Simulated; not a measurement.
Mt I, 109 electrons, occupied as [Rn] 5f11 6d10 7s1 7p1 (a chosen configuration; the ground configuration is not known).

Method: Dirac Kohn-Sham, PBE, spin-unpolarised, spherical densities, finite nucleus; open shells fill j = l - 1/2 first; Fermi nuclear charge, rms radius 6.02 fm (estimated from 0.836 A^(1/3) + 0.57 fm); computed with a radial shooting solver on a logarithmic mesh with Libxc functionals.

Energy parts (hartree):
part                        energy
total                  -43944.6986
kinetic                 60892.1780
electron-nucleus      -119918.3440
Hartree                 15744.9256
exchange-correlation     -663.4581

Orbitals (lengths in bohr, moments of r in powers of bohr):
orbital	occ.	eigenvalue (hartree)	<r>	small-component weight
1s1/2	2	-6534.227	0.01035	1.92e-01
2s1/2	2	-1310.538	0.04245	4.70e-02
2p1/2	2	-1275.472	0.03319	4.76e-02
2p3/2	4	-933.8758	0.04605	3.67e-02
3s1/2	2	-348.9162	0.1121	1.65e-02
3p1/2	2	-331.8391	0.1038	1.66e-02
3p3/2	4	-249.7873	0.1267	1.33e-02
3d3/2	4	-222.9257	0.1082	1.32e-02
3d5/2	6	-208.4217	0.1145	1.25e-02
4s1/2	2	-98.55777	0.2407	6.37e-03
4p1/2	2	-90.27464	0.2363	6.30e-03
4p3/2	4	-67.15240	0.2785	5.05e-03
4d3/2	4	-54.20768	0.2703	4.82e-03
4d5/2	6	-50.36346	0.2817	4.55e-03
4f5/2	6	-33.35719	0.2614	4.20e-03
4f7/2	8	-32.23884	0.2667	4.09e-03
5s1/2	2	-25.31988	0.4784	2.37e-03
5p1/2	2	-21.67508	0.4873	2.27e-03
5p3/2	4	-15.16788	0.5700	1.77e-03
5d3/2	4	-9.82461	0.6052	1.54e-03
5d5/2	6	-8.87552	0.6303	1.44e-03
6s1/2	2	-4.56346	0.9782	7.07e-04
6p1/2	2	-3.26670	1.047	6.18e-04
5f5/2	6	-2.61499	0.7388	1.03e-03
5f7/2	5	-2.41939	0.7552	9.95e-04
6p3/2	4	-1.90060	1.271	4.25e-04
6d3/2	4	-0.42262	1.694	2.39e-04
7s1/2	1	-0.34844	2.544	1.01e-04
6d5/2	6	-0.31430	1.833	2.05e-04
7p1/2	1	-0.11701	3.394	5.35e-05
7p3/2	0	-0.04156	5.035	2.13e-05

The highest occupied level is 7p1/2 at -3.184 eV. Summed over all electrons, <r^2> = 86.49 bohr^2, which gives a Langevin (diamagnetic) susceptibility term of -68.5 x 10^-6 cm^3/mol. The density falls to 0.001 e/bohr^3 at r = 4.56 bohr.

The run behind this took 0.17 s of wall time on one thread (processor not recorded).
